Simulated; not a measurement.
The numbers below are computed, except where a source is named.
All-electron atom: Se II in [Ar] 3d10 4s2 4p3.

Level of theory: Dirac Kohn-Sham, PBEsol, spin-unpolarised, spherical densities, finite nucleus; open shells fill j = l - 1/2 first; Fermi nuclear charge, rms radius 4.14 fm (a radial shooting solver on a logarithmic mesh with Libxc functionals).

Energy parts (hartree):
| part | energy |
|---|---|
| total | -2428.04945 |
| kinetic | 2486.04023 |
| electron-nucleus | -5852.30861 |
| Hartree | 1024.14115 |
| exchange-correlation | -85.92222 |

Orbitals (lengths in bohr, moments of r in powers of bohr; r(90%) holds 90 % of the orbital's charge):
orbital,occ.,eigenvalue (hartree),<r^4>,r(90%),<1/r>
1s1/2,2,-459.4200,0.00001766,0.0789,34.54
2s1/2,2,-59.37247,0.003552,0.303,7.680
2p1/2,2,-53.31655,0.002459,0.276,7.647
2p3/2,4,-51.78370,0.002647,0.281,7.411
3s1/2,2,-8.20841,0.2308,0.857,2.498
3p1/2,2,-6.13810,0.2718,0.892,2.378
3p3/2,4,-5.92220,0.2919,0.908,2.321
3d3/2,4,-2.35105,0.5461,1.04,2.041
3d5/2,6,-2.31813,0.5616,1.05,2.026
4s1/2,2,-0.98427,19.26,2.59,0.7588
4p1/2,2,-0.57500,43.53,3.18,0.6255
4p3/2,1,-0.55863,46.65,3.23,0.6132

The highest occupied level is 4p3/2 at -15.201 eV. The electron density at the nucleus is 3.969e+04 e/bohr^3.

The run behind this took 0.13 s of wall time on one thread (processor not recorded).
